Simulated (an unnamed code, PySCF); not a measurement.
The unnamed code was given this input:
Unnamed-code input:
```yaml
crystal:
  periodic: [false, false, false]
  atoms:
    - {symbol: C, position_ang: [2.76428167, 0.02032316, 0.86952861]}
    - {symbol: C, position_ang: [1.61935046, -0.12416121, -0.12695538]}
    - {symbol: O, position_ang: [1.74840559, -0.69107871, -1.19529565]}
    - {symbol: O, position_ang: [0.53081980, 0.45026855, 0.33963106]}
    - {symbol: C, position_ang: [-0.73141036, 0.25234398, -0.30773061]}
    - {symbol: C, position_ang: [-1.46598556, 1.57603375, -0.39246745]}
    - {symbol: C, position_ang: [-1.62289177, -0.78122846, 0.52706274]}
    - {symbol: O, position_ang: [-2.82637619, -0.90020259, 0.05958777]}
    - {symbol: H, position_ang: [3.71423001, -0.00073276, 0.34211685]}
    - {symbol: H, position_ang: [2.65562580, 0.94510300, 1.42887293]}
    - {symbol: H, position_ang: [2.72735988, -0.81634912, 1.56509304]}
    - {symbol: H, position_ang: [-0.56533635, -0.16719652, -1.30447630]}
    - {symbol: H, position_ang: [-1.41389722, 2.08334797, 0.56928856]}
    - {symbol: H, position_ang: [-1.06289584, 2.22800338, -1.16842192]}
    - {symbol: H, position_ang: [-2.50371578, 1.32524240, -0.60645914]}
    - {symbol: H, position_ang: [-0.99847619, -1.73438772, 0.52675964]}
    - {symbol: H, position_ang: [-1.55575428, -0.39479586, 1.59921369]}
basis:
  gaussian:
    orbitals: STO-3G
total_charge: -1
magnetization: {spin_polarized: false}
correlation: {method: mp2, electrons: outside_noble_gas}
accuracy: high
```

### Question
Write the same job for PySCF.

### Answer
This is not unique; one that fits is 
```python
from pyscf import gto, scf, mp

mol = gto.Mole()
mol.atom = '''
    C     2.76428167    0.02032316    0.86952861
    C     1.61935046   -0.12416121   -0.12695538
    O     1.74840559   -0.69107871   -1.19529565
    O     0.53081980    0.45026855    0.33963106
    C    -0.73141036    0.25234398   -0.30773061
    C    -1.46598556    1.57603375   -0.39246745
    C    -1.62289177   -0.78122846    0.52706274
    O    -2.82637619   -0.90020259    0.05958777
    H     3.71423001   -0.00073276    0.34211685
    H     2.65562580    0.94510300    1.42887293
    H     2.72735988   -0.81634912    1.56509304
    H    -0.56533635   -0.16719652   -1.30447630
    H    -1.41389722    2.08334797    0.56928856
    H    -1.06289584    2.22800338   -1.16842192
    H    -2.50371578    1.32524240   -0.60645914
    H    -0.99847619   -1.73438772    0.52675964
    H    -1.55575428   -0.39479586    1.59921369
'''
mol.basis = 'sto-3g'
mol.charge = -1
mol.verbose = 4
mol.build()

mf = scf.RHF(mol)
mf.kernel()

pt = mp.MP2(mf, frozen=8)
pt.kernel()
print('E(MP2) = %.10f' % pt.e_tot)
```

Both were run: the unnamed code gave -413.943343 Eh and PySCF -413.943343 Eh, 0.000 mEh apart.
